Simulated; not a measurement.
Ionisation ladder of fermium, from Fm44+ to Fm65+. Each ion is in the ground configuration listed by NIST, and IE = E(next ion) - E(this ion). All-electron calculation, scalar-relativistic Kohn-Sham, PBE, spin-unpolarised, spherical densities, point nucleus. Program: a radial shooting solver on a logarithmic mesh with Libxc functionals.

| species | configuration | IE, Delta-SCF (eV) | <r> HOMO (bohr) |
|---|---|---|---|
| Fm44+ | [Kr] 4d10 4f10 | 2226.3 | 0.281 |
| Fm45+ | [Kr] 4d10 4f9 | 2305.9 | 0.278 |
| Fm46+ | [Kr] 4d10 4f8 | 2386.6 | 0.276 |
| Fm47+ | [Kr] 4d10 4f7 | 2468.4 | 0.274 |
| Fm48+ | [Kr] 4d10 4f6 | 2551.1 | 0.271 |
| Fm49+ | [Kr] 4d10 4f5 | 2634.8 | 0.269 |
| Fm50+ | [Kr] 4d10 4f4 | 2719.5 | 0.267 |
| Fm51+ | [Kr] 4d10 4f3 | ? | 0.265 |
| Fm52+ | [Kr] 4d10 4f2 | 2891.9 | 0.263 |
| Fm53+ | [Kr] 4d10 4f1 | 2979.6 | 0.261 |
| Fm54+ | [Kr] 4d10 | ? | 0.282 |
| Fm55+ | [Kr] 4d9 | 3523.6 | 0.280 |
| Fm56+ | [Kr] 4d8 | 3605.9 | 0.279 |
| Fm57+ | [Kr] 4d7 | 3688.8 | 0.278 |
| Fm58+ | [Kr] 4d6 | 3772.2 | 0.276 |
| Fm59+ | [Kr] 4d5 | 3856.2 | 0.275 |
| Fm60+ | [Kr] 4d4 | ? | 0.273 |
| Fm61+ | [Kr] 4d3 | 4025.7 | 0.272 |
| Fm62+ | [Kr] 4d2 | 4111.2 | 0.271 |
| Fm63+ | [Kr] 4d1 | 4197.2 | 0.269 |
| Fm64+ | [Kr] | ? | 0.271 |
| Fm65+ | [Ar] 3d10 4s2 4p5 | 4800.0 | 0.270 |

Estimate the withheld Delta-SCF values.

Answer. Fm51+: 2805.2 eV (NIST 2760); Fm54+: 3441.9 eV (NIST 3403); Fm60+: 3940.7 eV (NIST 3986); Fm64+: 4714.3 eV (NIST 4586).

Beside tabulated values, note that spin-unpolarised runs miss the spin-polarisation part of the exchange energy of open shells, and scalar-relativistic runs lack spin-orbit coupling.

Time and hardware: 23 timed runs behind this took 0.1 to 0.13 s of wall time each (median 0.11 s), on one thread (processor not recorded).
